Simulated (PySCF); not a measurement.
**[Eu(NC)2]+ at several levels of theory**

Computed with PySCF 2.14.0 (density fitting, no spin-orbit coupling) at the geometry relaxed with PBE0:

```xyz
5
[Eu(NC)2]+ (singlet in the valence; each metal's 4f electrons, 6 of them, lie in its core potential, out of spins and levels)
Eu    0.0000    0.0000   -0.5910
N     1.7573    0.0000    0.6215
C     2.7192    0.0000    1.3351
N    -1.7573    0.0000    0.6215
C    -2.7192    0.0000    1.3351
```

| level | basis | state | HOMO (eV) | gap (eV) | charge on Eu1 (e) | population of f-type functions on Eu1 (polarisation alone where 4f lies in the core) | dipole about the centre of mass (D) | largest force component (eV/Å) |
| --- | --- | --- | --- | --- | --- | --- | --- | --- |
| PBE0 | Eu lcecp-1-SVP with ECP52, N def2-SVP, C def2-SVP | singlet | -12.76 | 4.54 | 1.59 | 0.06 | 7.78 | 0.00 |
| TPSS | the same | singlet | -11.39 | 2.63 | 1.54 | 0.05 | 7.54 | 0.85 |
| PBE0 | Eu lcecp-1-TZVP with ECP52, N def2-TZVP, C def2-TZVP | singlet | -12.85 | 4.69 | 1.88 | 0.06 | 7.79 | 0.68 |

In the lcecp rows the 4f levels are missing from HOMO and gap, and the state counts the valence alone.

Charges are Mulliken's, which hang on the basis. The relaxation used the grid (50, 194), these runs (75, 302) or, all-electron (x2c bases, spin-free X2C Hamiltonian), (99, 590).

**Question.** What does BP86 with Eu lcecp-1-SVP with ECP52, N def2-SVP, C def2-SVP give here?

**Answer.** state singlet, HOMO (eV) -11.34, gap (eV) 2.47, charge on Eu1 (e) 1.46, population of f-type functions on Eu1 (polarisation alone where 4f lies in the core) 0.06, dipole about the centre of mass (D) 7.37, largest force component (eV/Å) 1.11. Time: 3 s on 2 threads of Intel(R) Xeon(R) 6975P-C (Granite Rapids), with other jobs on the host, from an already converged density.

In the first row's basis the gap widens with exact exchange: 2.5 to 2.6 eV for BP86, TPSS (none); 4.5 eV for PBE0 (a fixed share).

An lcecp potential fixes the number of 4f electrons, so in runs with it no electron can move into or out of that shell.
